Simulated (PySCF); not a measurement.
PySCF 2.14 output of an unrestricted PBEsol calculation on a single atom or ion in aug-cc-pVTZ-PP with ECP60MDF, with a scalar-relativistic core potential:

```
SCF conv_tol = 1e-09
number electrons alpha = 14  beta = 10
    J. P. Perdew, A. Ruzsinszky, G. I. Csonka, O. A. Vydrov, G. E. Scuseria, L. A. Constantin, X. Zhou, and K. Burke.,  Phys. Rev. Lett. 100, 136406 (2008)
    J. P. Perdew, A. Ruzsinszky, G. I. Csonka, O. A. Vydrov, G. E. Scuseria, L. A. Constantin, X. Zhou, and K. Burke.,  Phys. Rev. Lett. 100, 136406 (2008)
cycle= 1 E= -237.407738053203  delta_E= -0.00882  |g|= 0.018  |ddm|= 1.08
cycle= 2 E= -237.40785292841  delta_E= -0.000115  |g|= 0.00665  |ddm|= 0.0819
cycle= 3 E= -237.407863756785  delta_E= -1.08e-05  |g|= 0.00117  |ddm|= 0.0442
cycle= 4 E= -237.407864402394  delta_E= -6.46e-07  |g|= 0.000153  |ddm|= 0.0172
cycle= 5 E= -237.407864427032  delta_E= -2.46e-08  |g|= 5.29e-06  |ddm|= 0.00508
cycle= 6 E= -237.407864427095  delta_E= -6.24e-11  |g|= 9.23e-08  |ddm|= 0.000363
converged SCF energy = -237.407864427095  <S^2> = 6.0012269  2S+1 = 5.0004908
```

The run itself started from symmetry-adapted Hartree-Fock orbitals and held the occupation by maximum overlap, on a logarithmic radial grid, so the iterations belong to that start.

Question: Which element, charge and spin multiplicity is this?

Answer: Po (polonium, neutral), multiplicity 5; the state was [Xe] 4f14 5d10 6s2 6p3 7s1, high-spin 5S determinant (an excited configuration).

Energies and moments cover only the electrons outside the core potential. Spin-orbit coupling, which splits the p, d and f shells strongly at this Z, is absent. Spin-orbit coupling is strong in this species (close to jj coupling), so the high-spin LS determinant is a model state, not a physical level. The outer electron is Rydberg-like, and this basis confines it to a smaller radius and binds it less than a complete one would.
